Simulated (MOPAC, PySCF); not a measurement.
Constitutional and geometric isomers with formula C3H7B. Gas-phase values, no solvent. One relaxed conformer stands for each flexible species; it need not be the lowest. Strings in code marks are SMILES.

Quantity: electronic energy of isomers of C3H7B relative to `B/C=C/C`, in kJ/mol. Semi-empirical values (MOPAC) are differences of heats of formation.

Level 1: M06-2X/6-31G* // PBE-D3(BJ)/def2-TZVP (PySCF)
Level 2: PM3 // PBE-D3(BJ)/def2-TZVP (MOPAC)
Level 3: PM6 // PBE-D3(BJ)/def2-TZVP (MOPAC)
Level 4: PM7 // PBE-D3(BJ)/def2-TZVP (MOPAC)

| species | level 1 | level 2 | level 3 | level 4 |
|---|---|---|---|---|
| `[H]/B=C/CC` | 97.2 | 61.4 | 95.8 | 73.9 |
| `BC1CC1` | 16.19 | 63.8 | 32.56 | 45.8 |
| `B/C=C\C` | 8.51 | 9.34 | 5.05 | 3.65 |
| `B=C(C)C` | 92.8 | 54.6 | 83.8 | 45.8 |
| `C[C@@H]1BC1` | 62.1 | 29.03 | 28.37 | 18.48 |
